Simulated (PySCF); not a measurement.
Gas-phase reaction: 4 InCH3 + 3 C2H4 ⇌ 4 InH3 + 2 C5H6 (cyclopentadiene)

Computed with PySCF and rigid-rotor harmonic-oscillator thermochemistry at 1 bar. † marks an energy on the PBE0/def2-TZVP geometry and frequencies. MP2 freezes the core. All species are closed-shell singlets. In: scalar-relativistic def2 core potential, no spin-orbit coupling. InCH3, InH3: computed as isolated molecules; such fragments, hydroxides, amides, oligomers or adducts are transient or little studied in the gas. MP2 isn't extrapolated to the basis-set limit; its ΔH°(298 K) is 175.3 kJ in def2-SVP and 288.2 kJ in def2-TZVPP. The harmonic model lacks anharmonicity and excited electronic states, which grow with temperature; levels with a mode under 35 cm⁻¹ are left out.

ΔH° and ΔS° at 298 K: M06-2X/def2-TZVP† 310 kJ, -231 J/K; MP2/def2-SVP† 175 kJ, -231 J/K; PBE/def2-TZVP† 276 kJ, -231 J/K; PBE0/def2-QZVP† 247 kJ, -231 J/K.

Problem. With the heat capacities included, give log10 K (1 bar) at 1200, 1600, 1800, 2000, 2500 K from M06-2X/def2-TZVP†, MP2/def2-SVP†, PBE/def2-TZVP†, PBE0/def2-QZVP†.

Solution. 
```csv
T (K),M06-2X/def2-TZVP†,MP2/def2-SVP†,PBE/def2-TZVP†,PBE0/def2-QZVP†
1200,-24.5,-18.6,-23.0,-21.8
1600,-20.6,-16.2,-19.5,-18.5
1800,-19.2,-15.3,-18.2,-17.4
2000,-18.1,-14.6,-17.2,-16.5
2500,-16.0,-13.2,-15.3,-14.7
```
